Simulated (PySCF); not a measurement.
Stepwise substitution at one centre (Sn OCH3-C2H5). Isolated molecules, 0 K electronic values unless said otherwise. One relaxed conformer stands for each flexible species; it need not be the lowest. Strings in code marks are SMILES.

All values below come from PBE-D3(BJ)/def2-TZVP // PBE0-D4/def2-SVP in PySCF. Excitations are Tamm–Dancoff values on a coarser integration grid. The basis has no diffuse functions, so Rydberg states are missing or too high.

```csv
species,LUMO (eV),S1 excitation (TDA) (eV),HOMO–LUMO gap (eV)
0 of 4 OCH3 replaced by C2H5 (`C[O][Sn]([O]C)([O]C)[O]C`),-2.65,3.80,3.69
1 of 4 OCH3 replaced by C2H5 (`[CH2]([Sn]([O]C)([O]C)[O]C)C`),[?],4.32,4.17
2 of 4 OCH3 replaced by C2H5 (`[CH2]([Sn]([O]C)([CH2]C)[O]C)C`),-1.01,4.76,4.63
4 of 4 OCH3 replaced by C2H5 (`C[CH2][Sn]([CH2]C)([CH2]C)[CH2]C`),[?],[?],5.66
```

Problem. Complete the blanks.

Solution. 
- 1 of 4 OCH3 replaced by C2H5 (`[CH2]([Sn]([O]C)([O]C)[O]C)C`), LUMO (eV): -1.75
- 4 of 4 OCH3 replaced by C2H5 (`C[CH2][Sn]([CH2]C)([CH2]C)[CH2]C`), LUMO (eV): -0.21
- 4 of 4 OCH3 replaced by C2H5 (`C[CH2][Sn]([CH2]C)([CH2]C)[CH2]C`), S1 excitation (TDA) (eV): 5.78
